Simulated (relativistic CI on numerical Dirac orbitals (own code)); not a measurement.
**One change at a time: Cn73+**

Base calculation: Dirac-Coulomb-Breit CI, KLI orbitals optimised for each configuration, a model potential for QED, unscaled Slater integrals.

CI space (outside the closed core [Ar] 3d10): 4s2 4p6 4d3, 4s2 4p6 4d2 4f, 4s2 4p5 4d4, 4s 4p6 4d4, 4s 4p6 4d3 4f, 4s2 4p6 4d 4f 5s, 4s2 4p6 4d2 5s, 4s2 4p6 4d2 5p, 4s2 4p5 4d3 5s, 4s2 4p6 4d2 5d, 4s2 4p6 4d 4f2, 4s2 4p6 4f3, 4s 4p6 4d 4f3, 4s2 4p6 4f2 5s, 4s2 4p6 4f2 5p, 4s2 4p6 4d 5s2, 4s2 4p6 4f 5s2, 4s 4p6 4d 4f 5s2, 4s2 4p6 5s2 5p. Double excitations out of closed p, d and f shells are left out; levels of such configurations are missing from the list, as are those of other unlisted configurations, and high levels can miss mixing partners. These lack a partner that the ground configuration has and come out too high: 4s2 4p5 4d3 5s, 4s2 4p6 4d2 5d.

The lowest level and the first level of each name with at least 55 % of one term (blank where a level has no safe partner in the second run):

```json
{"Level": "4s2 4p6 4d3 2D_3/2", "Base (eV)": "0.000", "Shift (eV)": "0.000"}
{"Level": "4s2 4p6 4d3 4F_5/2", "Base (eV)": "153.558", "Shift (eV)": "+2.481"}
{"Level": "4s2 4p6 4d3 4F_7/2", "Base (eV)": "313.175", "Shift (eV)": "+5.028"}
{"Level": "4s2 4p6 4d3 2H_11/2", "Base (eV)": "324.203", "Shift (eV)": "+5.811"}
{"Level": "4s2 4p6 4d3 2F_7/2", "Base (eV)": "329.871", "Shift (eV)": "+5.246"}
{"Level": "4s2 4p6 4d2 4f 4I°_9/2", "Base (eV)": "510.558", "Shift (eV)": "+4.435"}
{"Level": "4s2 4p5 4d4 2K°_15/2", "Base (eV)": "629.734", "Shift (eV)": "+7.961"}
```

At this charge energies of transitions that change n are usually good to better than 1 %, and those within a shell (Δn = 0) to a few per cent.

Task: One thing was changed in a second run, which moved the levels as shown. Which?
A. configuration mixing switched off
B. Breit term removed
C. P86 correlation estimate
D. QED terms removed

Result: B. Breit term removed. The Breit term mainly narrows fine-structure intervals, so removing it widens them.

LS names give the leading component of a level, which can be under half, so a name can repeat, a term be missing and a line seem to break the LS rules.

Cost: of two timed runs behind this, the shorter took 1.2 s of wall time and the longer 1.4 s, on one thread of Arm Neoverse V2. The hosts were shared with other jobs.
